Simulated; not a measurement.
Results of a calculation; reference values are marked as such.
The potassium ion K3+, 16 electrons, occupied as [Ne] 3s2 3p4 (the NIST ground configuration). Code: a radial shooting solver on a logarithmic mesh with Libxc functionals. Model: Dirac Kohn-Sham, AM05, spin-unpolarised, spherical densities, finite nucleus; open shells fill j = l - 1/2 first; Fermi nuclear charge, rms radius 3.4349 fm.

Unscreened Slater integrals over Kohn-Sham orbitals (hartree). Large and small components are both included. Empty in this configuration: 3d3/2.

\begin{tabular}{lr}
integral & value \\ \hline
F0(3p3/2,3p3/2) & 0.69636 \\
F2(3p3/2,3p3/2) & 0.35327 \\
F0(3p3/2,3p1/2) & 0.69799 \\
G2(3p3/2,3p1/2) & 0.35396 \\
F0(3p3/2,3s1/2) & 0.72097 \\
G1(3p3/2,3s1/2) & 0.48163 \\
F0(3p3/2,2p3/2) & 0.94306 \\
F2(3p3/2,2p3/2) & 0.17931 \\
G0(3p3/2,2p3/2) & 0.071974 \\
G2(3p3/2,2p3/2) & 0.073522 \\
F0(3p3/2,3d3/2) & 0.63618 \\
F2(3p3/2,3d3/2) & 0.30975 \\
G1(3p3/2,3d3/2) & 0.38754 \\
G3(3p3/2,3d3/2) & 0.23585 \\
F0(3p1/2,3p1/2) & 0.69963 \\
F0(3p1/2,3s1/2) & 0.72278 \\
G1(3p1/2,3s1/2) & 0.48297 \\
F0(3p1/2,2p3/2) & 0.94711 \\
G2(3p1/2,2p3/2) & 0.073560 \\
F0(3p1/2,3d3/2) & 0.63747 \\
G1(3p1/2,3d3/2) & 0.38831 \\
F0(3s1/2,3s1/2) & 0.74866 \\
F0(3s1/2,2p3/2) & 0.99250 \\
G1(3s1/2,2p3/2) & 0.080304 \\
F0(3s1/2,3d3/2) & 0.65629 \\
G2(3s1/2,3d3/2) & 0.29623 \\
F0(2p3/2,2p3/2) & 2.6090 \\
F2(2p3/2,2p3/2) & 1.2171 \\
F0(2p3/2,3d3/2) & 0.80237 \\
F2(2p3/2,3d3/2) & 0.13205 \\
G1(2p3/2,3d3/2) & 0.087216 \\
G3(2p3/2,3d3/2) & 0.049194 \\
F0(3d3/2,3d3/2) & 0.58960 \\
F2(3d3/2,3d3/2) & 0.28452 \\
\end{tabular}

The run behind this needed 0.07 s of wall time on one thread (processor not recorded).
